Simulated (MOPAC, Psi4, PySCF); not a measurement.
Interaction energy of HCl ··· C6F6 (SMILES Cl and Fc1c(F)c(F)c(F)c(F)c1F). Monomers: optimised at B3LYP-D3(BJ) (def2-TZVP), held rigid. Orientation: lowest of the rigid-body minima from ten starts at GFN2-xTB. Only R, the distance of the centres of mass, is varied, so the lowest point isn't the relaxed dimer.

Methods: PM7, restricted, heats of formation (MOPAC); RMP2/3-21G = restricted MP2 (frozen core)/3-21G, no counterpoise correction (PySCF); RKS-B3LYP/6-31G* = restricted B3LYP/6-31G*, spherical d, no counterpoise correction in PySCF; SAPT0/jun-cc-pVDZ, frozen core (Psi4).

Interaction energies in kcal/mol:

```json
[
 {"R / Å": "2.47", "PM7": "-4.13", "RMP2/3-21G": "19.21", "RKS-B3LYP/6-31G*": "23.22"},
 {"R / Å": "2.64", "PM7": "-6.76", "RMP2/3-21G": "9.39", "RKS-B3LYP/6-31G*": "12.83"},
 {"R / Å": "2.83", "PM7": "-7.64", "RMP2/3-21G": "3.56", "RKS-B3LYP/6-31G*": "6.23"},
 {"R / Å": "3.06", "PM7": "-7.18", "RMP2/3-21G": "0.37", "RKS-B3LYP/6-31G*": "2.29"},
 {"R / Å": "3.24", "PM7": "-6.33", "RMP2/3-21G": "-0.66", "RKS-B3LYP/6-31G*": "0.87"},
 {"R / Å": "3.47", "PM7": "-5.13", "RMP2/3-21G": "-1.12", "RKS-B3LYP/6-31G*": "0.08"},
 {"R / Å": "3.72", "PM7": "-4.02", "RMP2/3-21G": "-1.13", "RKS-B3LYP/6-31G*": "-0.20"},
 {"R / Å": "4.05", "PM7": "-2.97", "RMP2/3-21G": "-0.90", "RKS-B3LYP/6-31G*": "-0.24"},
 {"R / Å": "4.54", "PM7": "-1.86", "RMP2/3-21G": "-0.55", "RKS-B3LYP/6-31G*": "-0.17"},
 {"R / Å": "5.27", "PM7": "-0.86", "RMP2/3-21G": "-0.31", "RKS-B3LYP/6-31G*": "-0.11"},
 {"R / Å": "6.27", "PM7": "-0.37", "RMP2/3-21G": "-0.17", "RKS-B3LYP/6-31G*": "-0.09"},
 {"R / Å": "7.53", "PM7": "-0.16", "RMP2/3-21G": "-0.10", "RKS-B3LYP/6-31G*": "-0.06"}
]
```

What does SAPT0/jun-cc-pVDZ give at the same points?

2.47: 18.88; 2.64: 9.22; 2.83: 3.25; 3.06: -0.07; 3.24: -1.10; 3.47: -1.46; 3.72: -1.37; 4.05: -1.07; 4.54: -0.69; 5.27: -0.37; 6.27: -0.19; 7.53: -0.10 (kcal/mol).
